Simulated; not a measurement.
Be2+, 2 electrons, occupied as [He]. All-electron calculation, scalar-relativistic Kohn-Sham, PBE, spin-unpolarised, spherical densities, point nucleus. Program: a radial shooting solver on a logarithmic mesh with Libxc functionals.

Radial electron density D(r) = 4 pi r^2 rho(r):

| r (bohr) | D(r) (e/bohr) |
|---|---|
| 0.02525 | 0.2275 |
| 0.02963 | 0.3024 |
| 0.03449 | 0.3941 |
| 0.04015 | 0.5104 |
| 0.04712 | 0.6647 |
| 0.05485 | 0.8468 |
| 0.06386 | 1.068 |
| 0.07494 | 1.347 |
| 0.08724 | 1.656 |
| 0.1016 | 2.004 |
| 0.1192 | 2.402 |
| 0.1387 | 2.793 |
| 0.1628 | 3.190 |
| 0.1895 | 3.516 |
| 0.2207 | 3.755 |
| 0.259 | 3.867 |
| 0.3015 | 3.807 |
| 0.3509 | 3.572 |
| 0.4118 | 3.145 |
| 0.4794 | 2.610 |
| 0.5582 | 2.012 |
| 0.655 | 1.397 |
| 0.7625 | 0.8940 |
| 0.8948 | 0.4950 |
| 1.042 | 0.2468 |
| 1.213 | 0.1055 |
| 1.423 | 0.03553 |
| 1.657 | 0.01017 |

D(r) has 1 maximum, at r = 0.265 bohr.

Cost: the run behind this took 0.03 s on one thread (processor not recorded).
